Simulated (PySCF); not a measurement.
Unrelated species, one level of theory. Computed, not measured: PySCF 2.14.0, density-fitted response routines, TDDFT CAM-B3LYP/def2-SVPD, vertical, gas phase, core orbitals frozen in the response. Geometries: PBE0-D3(BJ)/def2-SVP; one conformer of each isolated species. Triplets are in the Tamm–Dancoff approximation.

Problem. Rank by computed HOMO–LUMO gap, lowest first.
A. `O=C1C=CCCC1` (C6H8O)
B. `C(C)(NCC/C=C\C)=O` (C7H13NO)
C. `[SiH3]N1C=CN=C1` (C3H6N2Si)
D. `C=Cc1nn[nH]c1C(C)C` (C7H11N3)
E. `C(CN)N` (C2H8N2)
F. `C=C[C@H](CF)C(=O)OC` (C6H9FO2)

Solution. A (8.22 eV), D (8.35 eV), C (8.91 eV), B (9.38 eV), E (9.65 eV), F (9.79 eV).

```tsv
SMILES	gap (eV)	first f ≥ 0.01 (nm)	LUMO (eV)	S1 (eV)	HOMO (eV)	S1 mainly
O=C1C=CCCC1	8.22	207	-0.38	3.86	-8.60	H→L (93%)
C=Cc1nn[nH]c1C(C)C	8.35	221	0.59	5.62	-7.76	H→L (83%)
[SiH3]n1ccnc1	8.91	194	0.83	6.15	-8.08	H→L (95%)
C/C=C\CCNC(C)=O	9.38	189	0.99	5.79	-8.39	H-1→L+3 (64%)
NCCN	9.65	187	1.50	6.33	-8.15	H→L (80%)
C=C[C@H](CF)C(=O)OC	9.79	211	0.54	5.88	-9.25	H-1→L (27%)
```

H and L stand for HOMO and LUMO.

- `O=C1C=CCCC1`: Löwdin shares by element: HOMO oxygen 59%, carbon 31% or more; LUMO carbon 62% or more, oxygen 21% (atoms not listed hold the other 17%).
- `C=Cc1nn[nH]c1C(C)C`: Löwdin shares by element: HOMO carbon 70% or more (atoms not listed hold the other 30%); LUMO carbon 70% or more (atoms not listed hold the other 29%).
- `[SiH3]n1ccnc1`: Löwdin shares by element: HOMO carbon 74%, nitrogen 10% or more (atoms not listed hold the other 16%); LUMO silicon 42%, hydrogen 32% or more (atoms not listed hold the other 26%).
- `C/C=C\CCNC(C)=O`: Löwdin shares by element: HOMO carbon 42% or more, nitrogen 14%, oxygen 10% (atoms not listed hold the other 35%); LUMO carbon 30% or more, hydrogen 12% or more (atoms not listed hold the other 58%).
- `NCCN`: Löwdin shares by element: HOMO nitrogen 60%, carbon 20% (atoms not listed hold the other 20%); LUMO carbon 32%, hydrogen 19% or more (atoms not listed hold the other 49%).
- `C=C[C@H](CF)C(=O)OC`: Löwdin shares by element: HOMO carbon 62% or more, oxygen 16% or more (atoms not listed hold the other 21%); LUMO carbon 61% or more, oxygen 9% or more (atoms not listed hold the other 30%).

Time and hardware: 6 timed runs behind this (TDDFT CAM-B3LYP/def2-SVPD; inputs of 12 to 22 atoms) needed 45 s to 10 min of wall time each (median 2.3 min), on one thread of Arm Neoverse V1 (where recorded). Some hosts were shared with other jobs, which can slow a run.
